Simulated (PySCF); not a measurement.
The geometry has Ih symmetry (within 0.05 Å) and had no frequency check at the DFT level, so a distortion to lower symmetry isn't ruled out.

```xyz
24

B     -0.8119     1.3058     0.7349
B      0.5356     1.5629    -0.4181
B     -0.5356    -1.5629     0.4181
B      1.0311    -0.9168     1.0004
B     -1.0311     0.9168    -1.0004
B      0.8603     0.8563     1.1963
B     -0.5055    -0.2267     1.6116
B      0.8119    -1.3058    -0.7350
B     -0.8603    -0.8563    -1.1963
B      0.5055     0.2267    -1.6117
B      1.6745     0.1893    -0.2540
B     -1.6745    -0.1893     0.2540
F     -1.4751     2.3727     1.3354
F      0.9731     2.8398    -0.7597
F     -0.9731    -2.8398     0.7597
F      1.8734    -1.6657     1.8178
F     -1.8734     1.6657    -1.8178
F      1.5632     1.5558     2.1736
F     -0.9186    -0.4119     2.9283
F      1.4751    -2.3727    -1.3354
F     -1.5632    -1.5558    -2.1736
F      0.9186     0.4119    -2.9284
F      3.0426     0.3440    -0.4615
F     -3.0426    -0.3440     0.4615
```

Charge -2, multiplicity 1.

Question: Give the Mulliken and meta-Löwdin atomic charges from PBE0-D3(BJ)/def2-SVPD // B3LYP-D3(BJ)/def2-SVP run with PySCF.

Answer: 
```csv
atom,Mulliken (e),meta-Löwdin (e)
B1,0.60,0.21
B2,0.60,0.21
B3,0.60,0.21
B4,0.60,0.21
B5,0.60,0.21
B6,0.60,0.21
B7,0.60,0.21
B8,0.60,0.21
B9,0.60,0.21
B10,0.60,0.21
B11,0.60,0.21
B12,0.60,0.21
F13,-0.76,-0.37
F14,-0.76,-0.37
F15,-0.76,-0.37
F16,-0.76,-0.37
F17,-0.76,-0.37
F18,-0.76,-0.37
F19,-0.76,-0.37
F20,-0.76,-0.37
F21,-0.76,-0.37
F22,-0.76,-0.37
F23,-0.76,-0.37
F24,-0.76,-0.37
```
